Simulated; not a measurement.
The numbers below are computed, except where a source is named.
Np36+, configuration [Kr] 4d10 4f11. Code: a radial shooting solver on a logarithmic mesh with Libxc functionals. Model: Dirac Kohn-Sham, PBE, spin-unpolarised, spherical densities, point nucleus; open shells are shared between the two j in proportion to 2j + 1.

Normalised radial functions P(r) = r R(r) (large component), r in bohr:

r	4p1/2	5s1/2
0.001329	0.0749	0.2164
0.001952	0.1076	0.2656
0.002865	0.1571	0.3131
0.00424	0.2345	0.3460
0.006225	0.3477	0.3393
0.00914	0.5065	0.2603
0.01353	0.7047	0.0723
0.01986	0.8710	-0.2092
0.02916	0.8529	-0.4734
0.04315	0.4095	-0.4634
0.06335	-0.4896	0.0313
0.093	-1.2465	0.6663
0.1376	-0.6912	0.4334
0.2021	1.1412	-0.7337
0.2967	2.1174	-0.7563
0.4391	1.2172	1.0282
0.6446	0.2491	1.5449
0.9464	0.0133	0.4955
1.401	0.0001	0.0301

4p1/2: eigenvalue -2436.3 eV, 2 radial nodes at r = 0.0523, 0.161 bohr, <r> = 0.305 bohr, 90 % of the charge inside 0.441 bohr. 5s1/2 (empty): eigenvalue -1317.1 eV, 4 radial nodes at r = 0.0151, 0.0622, 0.160, 0.356 bohr, <r> = 0.575 bohr, 90 % of the charge inside 0.800 bohr.

The calculation behind this took 0.16 s (wall time) on one thread (processor not recorded).
